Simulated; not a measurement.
Results of a calculation; reference values are marked as such.
Task: These are the eigenvalues of the occupied orbitals of an atom or ion with whole-number occupations (hartree). Code: a radial shooting solver on a logarithmic mesh with Libxc functionals. Model: Dirac Kohn-Sham, LDA (Slater exchange, Perdew-Zunger correlation), spin-unpolarised, spherical densities, point nucleus.

1s1/2: -4974.453
2s1/2: -952.1946
2p1/2: -919.7725
2p3/2: -726.1822
3s1/2: -245.2348
3p1/2: -230.5472
3p3/2: -185.2003
3d3/2: -162.6228
3d5/2: -153.7845
4s1/2: -64.83309
4p1/2: -58.11064
4p3/2: -45.90511
4d3/2: -35.42129
4d5/2: -33.23419
4f5/2: -19.40745
4f7/2: -18.80793
5s1/2: -14.95107
5p1/2: -12.21730
5p3/2: -9.09624
5d3/2: -5.13514
5d5/2: -4.67281
6s1/2: -2.30880
6p1/2: -1.50820
6p3/2: -1.03077
5f5/2: -0.42249
5f7/2: -0.36321
7s1/2: -0.35523

Which element is it, and in what charge state? The configuration may be excited. Open shells, if any, fill j = l - 1/2 first.

Result: Z = 98, californium, charge +1: Cf+ in [Rn] 5f10 7s1. The list shows which subshells hold electrons but not how many an open one holds; the 1s level, -4974.5 hartree, gives Z - s = 99.7 by -(Z - s)^2/2, which with screening and relativity narrows Z to a few neighbours, and the depths of the outer levels then fix element, charge and occupations together.

The calculation behind this needed 0.33 s of wall time on one thread of Arm Neoverse N1. The host was shared with other jobs, which can slow a run.
